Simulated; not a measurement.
Molecule: C2HCl2F2, charge 0, multiplicity 2. It need not be the lowest isomer of its formula. 
Coordinates optimised at B3LYP-D3(BJ)/def2-TZVP:
SMILES: C(Cl)([C](F)F)Cl
```xyz
7

C     -1.1571     0.0666    -0.3312
F     -1.7710    -0.8928    -1.0133
F     -1.6445     0.1743     0.8906
C      0.3170     0.1063    -0.4927
Cl     1.1054    -1.3186     0.3148
Cl     0.9658     1.6362     0.1317
H      0.5688     0.0311    -1.5443
```
Charge 0, spin multiplicity 2.

Basis-set convergence of Hartree-Fock and MP2 correlation energies (hartree) with the program. Correlated levels leave the core frozen unless marked. UHF or UKS for open shells. No spin-orbit coupling. No relativistic terms.

| basis | functions | E(HF) | E(corr, MP2) |
|---|---|---|---|
| cc-pV(D+d)Z | 107 | -1194.15424 | -0.89019 |
| cc-pV(T+d)Z | 212 | ? | ? |

Fill in the missing entries.


- cc-pV(T+d)Z, E(HF): -1194.27709
- cc-pV(T+d)Z, E(corr, MP2): -1.17151
